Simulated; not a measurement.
Task: These are the eigenvalues of the occupied orbitals of an atom or ion with whole-number occupations (eV). Method: scalar-relativistic Kohn-Sham, RPBE, spin-unpolarised, spherical densities, finite nucleus; Fermi nuclear charge, rms radius of each element as measured or else 0.836 A^(1/3) + 0.57 fm; computed with a radial shooting solver on a logarithmic mesh with Libxc functionals.

orbital  eigenvalue
1s        -165714.3
2s        -32855.34
2p        -25610.90
3s        -8667.872
3p        -6717.032
3d        -5388.900
4s        -2397.674
4p        -1764.659
4d        -1258.448
4f        -766.9753
5s        -587.9280
5p        -381.2403
5d        -202.5005
6s         -99.7199
6p         -49.3573
5f         -38.9247
7s         -14.0954
6d         -11.7637

Which element is it, and in what charge state? The configuration may be excited.

Result: Z = 106, seaborgium, charge +1: Sg+ in [Rn] 5f14 6d3 7s2. The list shows which subshells hold electrons but not how many an open one holds; the 1s level, -6089.9 hartree, gives Z - s = 110.4 by -(Z - s)^2/2, which with screening and relativity narrows Z to a few neighbours, and the depths of the outer levels then fix element, charge and occupations together.

Cost: the calculation behind this needed 0.22 s of wall time on one thread (processor not recorded).
